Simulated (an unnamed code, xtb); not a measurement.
One start relaxed at several levels (xtb for GFN2-xTB, else the unnamed code in def2-TZVP; the unnamed code runs unrestricted): [diboron tetrachloride]+ (intended: bonds Cl1–B2, B2–Cl3, B2–B4, B4–Cl5, B4–Cl6), flat 2D drawing taken as the geometry.

```xyz
6

Cl    -1.3215    -1.0070     1.5490
B      0.0453    -0.6317     0.5798
Cl     1.5028    -1.5194     0.7700
B     -0.0453     0.6317    -0.5798
Cl     1.3215     1.0070    -1.5490
Cl    -1.5028     1.5194    -0.7700
```
Charge +1, spin multiplicity 2.

The start has about D2h symmetry, which a relaxation tends to keep; saddle points are then followed down their imaginary modes, and whether a run stops on one can hang on numerical noise. Bonds are judged by distance (1.2 times the sum of covalent radii, 1.32 for bridging hydrogen, 1.5 where pieces are held stiffly; atoms across a flat four-ring of two O, N, S or halogen bridges, and doubly bridged s-block atoms, are not joined).

The multiplicity alone is fixed; the levels may sit in different spatial states.

| level | first stationary point | lowering from it (kcal/mol) | final structure | point group | B–B bonds (Å) | B–Cl bonds (Å) | lowest mode (cm⁻¹) | rough cost (core-s, shared machine) |
|---|---|---|---|---|---|---|---|---|
| GFN2-xTB | first-order saddle, 26i cm⁻¹ | 2.2 | same bonds | D2d | 1.867 | 1.671 | 24 | - |
| PBE | first-order saddle, 45i cm⁻¹ | 7.8 | same bonds | D2d | 1.845 | 1.696 | 48 | 300 |
| PBE0 | first-order saddle, 42i cm⁻¹ | 7.3 | same bonds | D2d | 1.879 | 1.680 | 48 | 900 |

GFN2-xTB: This xTB method has no spin polarisation; the multiplicity only sets the occupations.
PBE, PBE0: At the end point <S²> = 0.75.
PBE0: At the first point, still planar with two equivalent BCl2 halves, B–B is stretched just past the distance limit for a bond; it shortens again on twisting.
